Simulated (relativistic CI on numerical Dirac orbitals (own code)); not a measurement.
**What each ingredient does to the levels of Lr²⁹⁺**

Base calculation: Dirac-Coulomb-Breit CI, separate exchange-only KLI orbitals for each configuration, model QED (radiative potential, 1s self-energy scaled to tabulated hydrogen-like ionisation energies), unscaled Slater integrals.

CI space (outside the closed core [Kr] 4d10 4f14): 5s2 5p6 5d6, 5s2 5p6 5d5 5f, 5s2 5p5 5d7, 5s2 5p6 5d5 6s, 5s2 5p6 5d5 5g, 5s2 5p5 5d6 5f, 5s 5p6 5d7, 5s2 5p6 5d5 6p, 5s2 5p6 5d4 5f 6s, 5s2 5p5 5d6 5g, 5s 5p6 5d6 5f, 5s2 5p6 5d4 6s 6p, 5s2 5p6 5d5 7s, 5s 5p6 5d6 6s, 5p6 5d7 6p, 5s2 5p6 5d4 6s2, 5s2 5p6 5d3 5f 6s2, 5s2 5p6 5d3 5g 6s2, 5s2 5p5 5d4 5f 6s2, 5p6 5d8, 5p5 5d9, 5p5 5d8 5f. Double excitations out of closed p, d and f shells are left out; levels of such configurations are missing from the list, as are those of other unlisted configurations, and high levels can miss mixing partners. These lack a partner that the ground configuration has and come out too high: 5s2 5p5 5d6 5g.

Variants: (1) Breit term removed; (2) only the first 3 configurations. Shifts of the energy above 5s2 5p6 5d6 3F_4, in cm⁻¹, for the lowest level and the first level of each name with at least 55 % of one term (blank where a level changes its place among those of its configuration and J or its character, or is not in the variant):

| Level | Base | Δ(1) | Δ(2) |
| --- | --- | --- | --- |
| 5s2 5p6 5d6 3F_4 | 0 | 0 | 0 |
| 5s2 5p6 5d6 3P_0 | 65625 | -231 | -5225 |
| 5s2 5p6 5d6 5D_3 | 159579 | +2784 | -103 |
| 5s2 5p6 5d6 3G_5 | 182136 | +3051 | +2440 |
| 5s2 5p6 5d6 3H_6 | 183057 | +3245 | +3155 |
| 5s2 5p6 5d6 3P_1 | 233869 | +2593 | +392 |
| 5s2 5p6 5d6 3F_3 | 239862 | +2710 | +661 |
| 5s2 5p6 5d6 5D_2 | 335971 | +5480 | -1650 |
| 5s2 5p6 5d6 5D_0 | 344162 | +5348 | -3356 |
| 5s2 5p6 5d6 3H_5 | 360723 | +5926 | +1328 |
| 5s2 5p6 5d6 1I_6 | 369735 | +6141 | +2352 |
| 5s2 5p6 5d6 1D_2 | 468338 | +5380 | +262 |
| 5s2 5p6 5d6 1S_0 | 511833 | +5270 | -2252 |
| 5s2 5p5 5d7 5G°_6 | 1257036 | +5339 | -20255 |

At this charge energies of transitions that change n are usually good to better than 1 %, and those within a shell (Δn = 0) to a few per cent. Terms inside the open d or f shell come out 10 to 20 % too wide with unscaled integrals.

Ionisation energy from the two ground configurations alone: base 887.381 eV; Breit term removed 887.769 eV. The NIST ASD value (theoretical) is 888 eV.

LS names give the leading component of a level, which can be under half, so a name can repeat, a term be missing and a line seem to break the LS rules.

Timing: 3 timed runs behind this needed 0.94 to 19 s of wall time each, on one thread of Arm Neoverse V1. The hosts were shared with other jobs, which can slow a run.
